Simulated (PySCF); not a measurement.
## Computed properties of Al(H)(Me)2(OH2) (C2H9AlO), SMILES O.[CH3][AlH][CH3] (of its parts, which are bonded in the computed structure), neutral, multiplicity 1

Al(H)(Me)2(OH2) (C2H9AlO), SMILES O.[CH3][AlH][CH3] (of its parts, which are bonded in the computed structure), neutral, multiplicity 1. Geometry optimised at ωB97X-D3(BJ)/def2-SVP. The structure was generated by enumeration; whether it is a known compound was not checked. The values are those of a single conformer. All values are computed for the isolated molecule unless a solvent is named; none is compared with measurement here.

**Structure.** All 33 harmonic modes at ωB97X-D3(BJ)/def2-SVP (PySCF) are real, so it is a minimum.

**Vibrations.** The strongest infrared lines (harmonic, unscaled, degenerate partners summed) lie at 789 cm⁻¹ (324 km/mol, H 71 %, Al 18 %, C 10 %), 1848 cm⁻¹ (316 km/mol, H 97 %), 409 cm⁻¹ (298 km/mol, H 90 %, O 9 %). The softest mode is at 85 cm⁻¹ and the zero-point energy is 64.8 kcal/mol.

**Electronic structure.** ωB97X/def2-TZVP (PySCF) places the frontier levels at -9.47 and 1.70 eV, a gap of 11.17 eV, and gives a dipole moment of 4.24 D and a mean polarisability of 59.5 bohr³. PBE/def2-TZVP (PySCF) at the same geometry gives -5.78 and -1.31 eV, so its gap is 6.70 eV narrower. An orbital gap is neither the optical nor the fundamental gap.

**Excitations.** TDDFT-CAM-B3LYP/def2-SVPD (PySCF) has S1 at 5.81 eV (213 nm, f = 0.006, weak); the most intense of the 10 singlets computed lies at 8.19 eV (f = 0.09). T1 (TDA) is at 5.65 eV. TDDFT-PBE/def2-SVPD (PySCF) puts S1 at 4.31 eV. No vertical singlet excitation falls in the visible range (under 3.1 eV).

**NMR.** GIAO shifts at B3LYP/pcSseg-1 (PySCF) (non-relativistic, atoms alike by connectivity averaged): ¹³C at -8.0 ppm against TMS; ¹H from -0.3 to 4.6 ppm against TMS.
